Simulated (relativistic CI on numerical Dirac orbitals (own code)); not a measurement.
Cm⁶¹⁺: q coefficients and field-shift factors

Calculated at this level of theory: Dirac-Coulomb-Breit CI, separate exchange-only KLI orbitals for each configuration, derivatives by finite differences, unscaled Slater integrals, QED left out (own radial code, finite nucleus).

Configurations in the expansion (outside the closed core [Ar] 3d10): 4s2 4p5, 4s2 4p4 4d, 4s 4p6, 4s2 4p4 4f, 4s 4p5 4d, 4s 4p5 4f. Double excitations out of closed p, d and f shells are left out; levels of such configurations are missing from the list, as are those of other unlisted configurations, and high levels can miss mixing partners.

With x = (α/α₀)² − 1 an excitation energy changes as ω = ω₀ + qx; K = 2q/ω₀ is the relative enhancement. Terms are leading LS components, so labels can repeat. The field-shift factor is F = δν/δ⟨r²⟩ for the transition from the lowest level.

Lowest level 4s2 4p5 2P°_3/2.

| Level | ω₀ (cm⁻¹) | q (cm⁻¹) | F (GHz/fm²) |
| --- | --- | --- | --- |
| 4s2 4p4 4d 4D_3/2 | 1870381 | 139000 | 95.4 |
| 4s2 4p4 4d 4D_5/2 | 1909991 | 150600 | 94.9 |
| 4s2 4p4 4d 4P_1/2 | 1915903 | 150800 | 62.5 |
| 4s2 4p4 4d 2F_7/2 | 1926269 | 138200 | 91.5 |
| 4s2 4p4 4d 2D_3/2 | 2033724 | 148500 | 96.8 |
| 4s2 4p4 4d 2F_7/2 | 2497347 | 785000 | 150 |
| 4s2 4p4 4d 4F_9/2 | 2506703 | 783200 | 148 |
| 4s2 4p4 4d 2P_1/2 | 2567142 | 812800 | 16.4 |
| 4s2 4p4 4d 2D_5/2 | 2669525 | 789600 | 159 |
| 4s2 4p4 4d 2P_3/2 | 2742394 | 805900 | 148 |
| 4s2 4p4 4d 2D_5/2 | 2783400 | 811100 | 135 |
| 4s2 4p5 2P°_1/2 | 3098620 | 4.459e+06 | -2840 |
| 4s 4p6 2S_1/2 | 4538765 | 4.81e+06 | -18700 |
| 4s2 4p4 4f 2F°_5/2 | 4739397 | 833000 | 99.6 |
| 4s2 4p4 4f 4D°_3/2 | 4762706 | 833100 | 111 |
| 4s2 4p4 4f 4F°_7/2 | 4780620 | 831000 | 182 |
| 4s2 4p4 4f 4D°_1/2 | 4790035 | 831800 | 140 |
| 4s2 4p4 4f 2G°_9/2 | 4799290 | 798900 | 277 |
| 4s2 4p4 4f 2F°_5/2 | 4908384 | 834900 | 212 |
| 4s2 4p4 4d 4D_1/2 | 4911966 | 4.611e+06 | -2880 |
| 4s2 4p4 4f 2G°_9/2 | 4951445 | 989500 | 245 |
| 4s2 4p4 4f 4G°_11/2 | 4964971 | 974200 | 303 |
| 4s2 4p4 4d 4F_3/2 | 4973037 | 4.611e+06 | -2730 |

At this charge energies of transitions that change n are usually good to better than 1 %, and those within a shell (Δn = 0) to a few per cent.

Which transition from the lowest level has the largest |K|?

4s2 4p5 2P°_1/2 at 3098620 cm⁻¹, K = 2.88.
